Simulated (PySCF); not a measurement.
TDDFT excited states: [C6NO6W]-

Compound: [W(NCO)(CO)5]-, C₆NO₆W (charge -1 and singlet state).
Structure used (PBE0-D3(BJ)/def2-SVP), in Å, numbered top down from 1:
```xyz
14
C6NO6W angstrom
W      0.0027    0.0022   -0.3043
N      0.0045    0.0007    1.8698
C     -0.0125   -0.0158    3.0574
O     -0.0272   -0.0307    4.2550
C     -0.0015   -0.0022   -2.2963
O     -0.0046   -0.0086   -3.4607
C      2.0625   -0.0195   -0.3501
O      3.2095   -0.0344   -0.4433
C     -2.0573    0.0220   -0.3389
O     -3.2050    0.0343   -0.4220
C      0.0211    2.0616   -0.3404
O      0.0307    3.2097   -0.4191
C     -0.0160   -2.0579   -0.3391
O     -0.0264   -3.2053   -0.4250
```

Level of theory: PySCF, TDDFT PBE0/def2-SVPD, vertical, gas phase, core orbitals frozen in the response, def2 core potentials past Kr. Spin–orbit coupling is left out.

What does the calculation give for the low-lying excited states?

```json
{"state": "S1", "λ (nm)": "434.1", "E (eV)": "2.86", "f": "0.013", "main configurations (H = HOMO, L = LUMO)": "H-1/H→L (≥91%)"}
{"state": "S2", "λ (nm)": "433.9", "E (eV)": "2.86", "f": "0.013", "main configurations (H = HOMO, L = LUMO)": "H-1/H→L (≥91%)"}
{"state": "S3", "λ (nm)": "419.5", "E (eV)": "2.96", "f": "0.0000", "main configurations (H = HOMO, L = LUMO)": "H-1/H→L+1/L+2 (≥87%)"}
{"state": "S4", "λ (nm)": "414.7", "E (eV)": "2.99", "f": "0.0000", "main configurations (H = HOMO, L = LUMO)": "H-1/H→L+1/L+2 (≥87%)"}
{"state": "S5", "λ (nm)": "395.5", "E (eV)": "3.14", "f": "0.0001", "main configurations (H = HOMO, L = LUMO)": "H-1/H→L+1/L+2 (≥88%)"}
{"state": "S6", "λ (nm)": "393.2", "E (eV)": "3.15", "f": "0.011", "main configurations (H = HOMO, L = LUMO)": "H-1/H→L+1/L+2 (≥90%)"}
{"state": "S7", "λ (nm)": "354.1", "E (eV)": "3.50", "f": "0.0000", "main configurations (H = HOMO, L = LUMO)": "H-2→L (98%)"}
{"state": "S8", "λ (nm)": "344.0", "E (eV)": "3.60", "f": "0.0034", "main configurations (H = HOMO, L = LUMO)": "H-1/H→L+3 (≥70%), H-2→L+1/L+2 (≥21%)"}
{"state": "S9", "λ (nm)": "343.8", "E (eV)": "3.61", "f": "0.0034", "main configurations (H = HOMO, L = LUMO)": "H-1/H→L+3 (≥70%), H-2→L+1/L+2 (≥21%)"}
```

Triplets (Tamm–Dancoff): T1 2.42 eV, H-1/H→L (≥91%); T2 2.42 eV, H-1/H→L (≥91%); T3 2.79 eV, H-1/H→L+1/L+2 (≥84%).

The lowest singlet level (S1/S2) comes at 434 nm (276 kJ/mol) in the visible; it is weak. The lowest level is also the most intense of those listed (f = 0.025 summed). S1/S2 and S8/S9 lie within about 0.01 eV of each other in each set. For S1 the Löwdin share of tungsten is 32% in HOMO and at most 12% in LUMO. Of the 9 states listed, 3 reach f = 0.01 and 4 stay under 0.0005. The listed states span 0.75 eV, and the widest gap between neighbours is 0.35 eV (S6 to S7). 6 computed singlets (S1 to S6) lie in the visible range (380 to 750 nm), the largest f among them at 434 nm, f = 0.013; light of that wavelength is violet to blue, and its complementary colour is yellow-green to yellow; a Tamm–Dancoff triplet lies at 513 nm, without intensity as long as spin–orbit coupling is left out. No detachment energy is given for this anion; states above it aren't bound, and a finite basis only mimics them. Orbitals of the list HOMO-3 to LUMO+2 that lie within 0.01 eV of each other are written together with a slash and their weights summed (≥ marks a lower bound); for degenerate orbitals outside that list single weights are arbitrary. Singlets were solved by full linear response, triplets in the Tamm–Dancoff approximation. The highest level found (4.24 eV, f 0.0000 so far) is left out, since the window may have cut off a degenerate partner.

The TDDFT PBE0/def2-SVPD run behind this (14 atoms in its input) took 3.4 min on one thread of Intel Xeon Platinum 8259CL, with a peak memory of 1.5 GiB. The host was shared, so the time is rough.
